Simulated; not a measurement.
Total energies of Pt(S2CMe)2 (C4H6PtS4) from the program at r2SCAN-D4/def2-TZVP, gas phase (1 Eh = 27.2114 eV = 2625.5 kJ/mol). The reference geometry is relaxed at PBE0-D4/def2-SVP.

```tsv
atom	x (Å)	y (Å)	z (Å)
Pt1	0.051	0.027	-0.001
S2	-1.041	2.121	0.019
C3	-0.983	2.032	1.705
C4	-1.573	3.060	2.601
S5	-0.227	0.630	2.266
H6	-1.039	3.095	3.561
H7	-1.557	4.050	2.124
H8	-2.625	2.800	2.808
S9	1.141	-2.069	-0.021
C10	1.056	-1.993	-1.707
C11	1.537	-3.078	-2.601
S12	0.326	-0.578	-2.268
H13	1.824	-2.677	-3.583
H14	2.385	-3.611	-2.148
H15	0.724	-3.807	-2.756
```

```tsv
state	geometry	energy (Eh)
charge 0 singlet	reference	-1868.26710
charge 1 doublet	reference	-1867.99042
charge 0 triplet	relaxed at PBE0-D4/def2-SVP	-1868.20639
free Pt atom (triplet)	–	-119.30582
free S atom (triplet)	–	-398.08366
free C atom (triplet)	–	-37.83292
free H atom (doublet)	–	-0.49993
```

In the def2 sets Pt takes a core potential; there is no spin–orbit coupling.

Q: Work out the vertical ionisation energy to the doublet.

A: E(charge 1 doublet) − E(charge 0 singlet) = -1867.99042 − (-1868.26710) = 0.27668 Eh = 7.53 eV. For comparison, −ε of the highest occupied level is 5.20 eV at this level, 2.33 eV less.

Q: Which of the charge 0 states is lowest, and how far above it are the others?

A: The singlet. triplet: -1868.20639 − (-1868.26710) = 0.06071 Eh = 159.4 kJ/mol.

Q: What is the binding energy per atom against free atoms?

A: Atoms: 1 × (-119.30582) + 4 × (-398.08366) + 4 × (-37.83292) + 6 × (-0.49993) = -1865.97172 Eh. Binding: -1865.97172 − (-1868.26710) = 2.29538 Eh = 62.46 eV, or 4.16 eV for each of 15 atoms (no zero-point energy, no counterpoise term).

Timing: 3 timed runs behind this (r2SCAN-D4/def2-TZVP single point; inputs of 15 atoms) took 14 to 27 s of wall time each, on 4 threads of Intel Xeon Platinum 8175M. Launch command: `dft run in.yaml --threads 4 --pin off --events-out ev --progress --plain --max-ram 8704MiB`. The hosts were shared, and the program was a development build.
